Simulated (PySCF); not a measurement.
Compound: C₃H₄BrF.
InChI=1S/C3H4BrF/c4-2-1-3-5/h1,3H,2H2/b3-1-

A linear-response calculation (PySCF, def2-SVPD basis, gas phase, vertical, core orbitals frozen in the response) gave these numbers; the functional is withheld.

Orbital energies (eV): HOMO-3 -12.44, HOMO-2 -9.60, HOMO-1 -9.36, HOMO -9.02, LUMO 0.07, LUMO+1 1.13, LUMO+2 1.66.

```json
{"state": "S1", "E (eV)": "5.74", "f": "0.0015", "main configurations (H = HOMO, L = LUMO)": "H-1→L (90%)"}
{"state": "S2", "E (eV)": "5.75", "f": "0.030", "main configurations (H = HOMO, L = LUMO)": "H→L (51%), H-2→L (40%)"}
{"state": "S3", "E (eV)": "6.50", "f": "0.240", "main configurations (H = HOMO, L = LUMO)": "H-2→L (51%), H→L (39%)"}
{"state": "S4", "E (eV)": "7.15", "f": "0.224", "main configurations (H = HOMO, L = LUMO)": "H→L+1 (83%)"}
{"state": "S5", "E (eV)": "7.48", "f": "0.028", "main configurations (H = HOMO, L = LUMO)": "H-1→L+1 (82%)"}
{"state": "S6", "E (eV)": "7.60", "f": "0.036", "main configurations (H = HOMO, L = LUMO)": "H-2→L+1 (55%), H→L+2 (24%)"}
```

Triplets (Tamm–Dancoff): T1 4.11 eV, H→L (62%), H-2→L (8%); T2 5.14 eV, H-1→L (87%); T3 5.23 eV, H-2→L (67%), H→L (17%); T4 6.49 eV, H→L+1 (45%), H-2→L (12%), H→L (11%).

Vertical ionisation energy by ΔSCF with the same functional: 9.97 eV. Mean static polarisability: 61.9 au.

**Question.** Which of these was used?
A. PBE0
B. HF
C. PBE
D. CAM-B3LYP

**Answer.** D. CAM-B3LYP is range-separated, 19% exact exchange at short range and 65% at long range (ω = 0.33 bohr⁻¹). In this run −ε(HOMO) = 9.02 eV differs from the ΔSCF value by -0.95 eV, and S1 differs from the orbital gap of 9.10 eV by -3.36 eV. The ratio −ε(HOMO)/IP is 0.91. Small neutral molecules mostly give 0.85 to 0.93 with CAM-B3LYP, 0.5 to 0.7 with PBE, 0.7 to 0.83 with PBE0; Hartree–Fock can't fall below 1, since the ion's relaxation only lowers the ΔSCF value.

Method: PySCF 2.14.0, density-fitted response routines, TDDFT CAM-B3LYP/def2-SVPD, vertical, gas phase, core orbitals frozen in the response. The structure is a single PBE0-D3(BJ)/def2-SVP conformer in the gas phase; no vibrational or solvent corrections. Relativistic effects, spin–orbit coupling among them, are left out although an element past zinc is present.

The values belong to the conformer `[F:1]/[CH:2]=[CH:3]\[CH2:4][Br:5]`: C2–C3–C4–Br5 111°.

The TDDFT CAM-B3LYP/def2-SVPD run behind this (9 atoms in its input) took 2.3 min on one thread (processor not recorded).
